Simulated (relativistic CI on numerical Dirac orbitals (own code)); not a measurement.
One change at a time: Rg⁶²⁺

Base calculation: Dirac-Coulomb-Breit CI, KLI orbitals optimised for each configuration, model QED, unscaled Slater integrals.

Configurations in the expansion (outside the closed core [Ar] 3d10): 4s2 4p6 4d10 4f3, 4s2 4p6 4d9 4f4, 4s2 4p6 4d10 4f2 5s, 4s2 4p5 4d10 4f4, 4s2 4p6 4d10 4f2 5p, 4s2 4p6 4d10 4f 5s2, 4s 4p6 4d10 4f4, 4s2 4p6 4d9 4f3 5s, 4s2 4p6 4d10 4f 5s 5p, 4s2 4p6 4d10 4f2 5d, 4s2 4p6 4d9 4f2 5s2, 4s2 4p6 4d10 4f2 6s, 4s 4p6 4d10 4f2 5s2. Levels of other configurations are missing.

Variants: (1) Breit term removed. Shifts of the energy above 4s2 4p6 4d10 4f3 4I°_9/2, in cm⁻¹, for the lowest level and the first level of each name with at least 55 % of one term (blank where a level changes its place among those of its configuration and J or its character, or is not in the variant):

| Level | Base | Δ(1) |
| --- | --- | --- |
| 4s2 4p6 4d10 4f3 4I°_9/2 | 0 | 0 |
| 4s2 4p6 4d10 4f3 4I°_11/2 | 322352 | +10650 |
| 4s2 4p6 4d10 4f3 2K°_13/2 | 395751 | +15363 |
| 4s2 4p6 4d10 4f3 4F°_5/2 | 398919 | +5276 |
| 4s2 4p6 4d10 4f3 4G°_7/2 | 443669 | +5015 |
| 4s2 4p6 4d10 4f3 4D°_1/2 | 466180 | +4696 |
| 4s2 4p6 4d10 4f3 4I°_13/2 | 675978 | +21581 |
| 4s2 4p6 4d10 4f3 2H°_11/2 | 733573 | +20497 |
| 4s2 4p6 4d10 4f3 2D°_5/2 | 775480 | +15405 |
| 4s2 4p6 4d10 4f3 2P°_1/2 | 797610 | +13781 |
| 4s2 4p6 4d10 4f3 2I°_13/2 | 801096 | +24245 |
| 4s2 4p6 4d10 4f3 2L°_17/2 | 809888 | +30024 |

At this charge energies of transitions that change n are usually good to better than 1 %, and those within a shell (Δn = 0) to a few per cent.

Ionisation energy from the two ground configurations alone: base 4034.28 eV; Breit term removed 4036.45 eV.

LS names give the leading component of a level, which can be under half, so a name can repeat, a term be missing and a line seem to break the LS rules.

Of two timed runs behind this, the shorter needed 2.8 s of wall time and the longer 3.2 s, on one thread (processor not recorded).
